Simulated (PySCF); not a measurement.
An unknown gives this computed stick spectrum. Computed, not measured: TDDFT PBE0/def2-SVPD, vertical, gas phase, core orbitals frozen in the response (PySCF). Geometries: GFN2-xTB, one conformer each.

| state | λ (nm) | f |
| --- | --- | --- |
| S1 | 168.1 | 0.0037 |
| S2 | 160.7 | 0.057 |
| S3 | 158.9 | 0.011 |
| S4 | 158.1 | 0.011 |
| S5 | 155.1 | 0.0042 |
| S6 | 152.2 | 0.013 |
| S7 | 150.6 | 0.022 |
| S8 | 148.4 | 0.029 |

Question: Which candidate is it? All have the formula C5H8N2Si.
A. `C#CCNC[SiH2]C#N`
B. `N#CCC[C@H]([SiH3])C#N`
C. `C=N[SiH2]n1cccc1`

Answer: B. Its S1, at 7.38 eV, is the highest among the candidates; the nearest of the others has S1 at 5.20 eV. S1 is HOMO→LUMO (48%), HOMO→LUMO+3 (26%). Löwdin shares by element: HOMO carbon 37% or more, nitrogen 28% or more, silicon 13% (atoms not listed hold the other 21%); LUMO silicon 25%, carbon 15% or more, hydrogen 7% or more (atoms not listed hold the other 52%). At the same level the other candidates give, for their lowest levels:
- `C=N[SiH2]n1cccc1`: 313 nm (f 0.001); 302 nm (f 0.001); 250 nm (f 0.013); 226 nm (f 0.004); 212 nm (f 0.006); T1 3.39 eV; HOMO -6.09, LUMO -1.22 eV
- `C#CCNC[SiH2]C#N`: 238 nm (f 0.021); 224 nm (f 0.000); 208 nm (f 0.028); 199 nm (f 0.017); 195 nm (f 0.010); T1 4.91 eV; HOMO -6.78, LUMO -0.48 eV

Conformer computed: `[N:1]#[C:2][CH2:3][CH2:4][C@H:5]([SiH3:6])[C:7]#[N:8]`: C2–C3–C4–C5 64°, C3–C4–C5–Si6 -175°.
Triplets come from the Tamm–Dancoff approximation.

Run times: 3 timed runs behind this (TDDFT PBE0/def2-SVPD; inputs of 16 atoms) took 53 to 83 s of wall time each, on one thread of Arm Neoverse N1 or Arm Neoverse V2. The hosts were shared with other jobs, which can slow a run.
